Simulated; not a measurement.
Start from `[F][Al]([F])[O]CC(F)(F)F` and change one atom or group to get `FC(F)(F)C[O][GaH2]`.

PBE0-D4/def2-TZVP geometries, multiplicity 1. Each molecule was computed in one conformer, which needn't be the lowest. `[F][Al]([F])[O]CC(F)(F)F` holds a close contact that its SMILES doesn't draw: F···Al 2.03 Å.

Scalar relativity is left out up to krypton.

```json
{"property": "HOMO energy (ωB97M-V/def2-TZVPP) / eV", "`[F][Al]([F])[O]CC(F)(F)F`": "-11.46"}
{"property": "size of the dipole moment (PBE/def2-TZVPP) / D", "`[F][Al]([F])[O]CC(F)(F)F`": "3.54"}
{"property": "size of the dipole moment (B3LYP/def2-TZVPP) / D", "`[F][Al]([F])[O]CC(F)(F)F`": "3.65"}
{"property": "LUMO energy (ωB97M-V/def2-TZVPP) / eV", "`[F][Al]([F])[O]CC(F)(F)F`": "1.46"}
{"property": "HOMO–LUMO gap (B3LYP/def2-TZVPP) / eV", "`[F][Al]([F])[O]CC(F)(F)F`": "8.21"}
{"property": "LUMO energy (B3LYP/def2-TZVPP) / eV", "`[F][Al]([F])[O]CC(F)(F)F`": "-0.55"}
```

Task: What does the change do to each property? (Estimate.)

Result: Computed: 
```csv
property,`FC(F)(F)C[O][GaH2]`,shift
HOMO energy (ωB97M-V/def2-TZVPP) / eV,-10.90,0.56
size of the dipole moment (PBE/def2-TZVPP) / D,2.01,-1.53
size of the dipole moment (B3LYP/def2-TZVPP) / D,2.23,-1.42
LUMO energy (ωB97M-V/def2-TZVPP) / eV,0.23,-1.23
HOMO–LUMO gap (B3LYP/def2-TZVPP) / eV,6.56,-1.65
LUMO energy (B3LYP/def2-TZVPP) / eV,-1.76,-1.21
```

With PBE0 the HOMO rises by 0.48 eV and the LUMO falls by 1.26 eV, so the gap narrows by about 1.74 eV. PBE moves the HOMO by 0.30 eV and ωB97M-V by 0.56 eV. Dipoles are sizes alone; their direction can turn.

B3LYP here is the variant with VWN-RPA as its local correlation; programs differ in this.

Positive LUMOs are unbound, so they and the gaps depend on the basis.

Wall times of runs on species here (11 atoms): PBE0-D4/def2-TZVPP single point (2 runs), 4.5 to 13 s each on 2 to 4 threads, plus one NVIDIA H100 GPU for one of the runs; PBE0-D4/def2-TZVP vibrational analysis, 4.6 min on 4 threads. They ran on AMD EPYC 7R13 or Arm Neoverse V2. The hosts and some GPUs were shared with other jobs. The program was a development build.
